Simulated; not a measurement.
The europium ion Eu15+, 48 electrons, occupied as [Kr] 4d10 4f1 5p1 (not the ground configuration). Method: scalar-relativistic Kohn-Sham, PBE, spin-polarised, spherical densities, finite nucleus; open shells are filled with parallel spins first (spin-orbit coupling, left out, can overturn this in heavy ions); Fermi nuclear charge, rms radius 5.1115 fm; computed with a radial shooting solver on a logarithmic mesh with Libxc functionals.

X-ray form factor f0, the Fourier transform of the density (f0(0) = 48):

sin(theta)/lambda (1/angstrom),f0 (electrons)
0.05,47.807
0.1,47.238
0.15,46.320
0.2,45.098
0.25,43.626
0.3,41.961
0.4,38.289
0.5,34.499
0.6,30.892
0.8,24.857
1,20.625
1.25,17.290
1.5,15.060
2,11.385

Timing: the run behind this took 0.15 s of wall time on one thread (processor not recorded).
